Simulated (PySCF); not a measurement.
## Excitation energy of At⁺ by level of theory

At⁺ [Xe] 4f14 5d10 6s2 6p4 (3P) → At⁺ [Xe] 4f14 5d10 6s2 6p3 7s1 (5S), as a difference of total energies. Calculation: PySCF 2.14, in aug-cc-pVTZ-PP with ECP60MDF; a scalar-relativistic core potential. Correlated levels: valence: 5s2 5p6 5d10 frozen. The calculations carry no spin-orbit coupling.

```tsv
method	excitation energy (cm⁻¹)
UHF	64137
LDA	68864
PBE	67401
PBE0	68380
r2SCAN	69963
B3LYP	69821
BP86	68438
wB97X	74029
LC-wPBE	70619
MP2 (valence)	66064
SCS-MP2 (valence)	67753
```

Spin-orbit coupling is strong in these open shells (close to jj coupling). The scalar numbers leave it out and a first-order estimate fails, so it can dominate the gap to the real levels.

The promoted electron is Rydberg-like, and one or two diffuse shells describe it only roughly, which tends to raise the upper state.
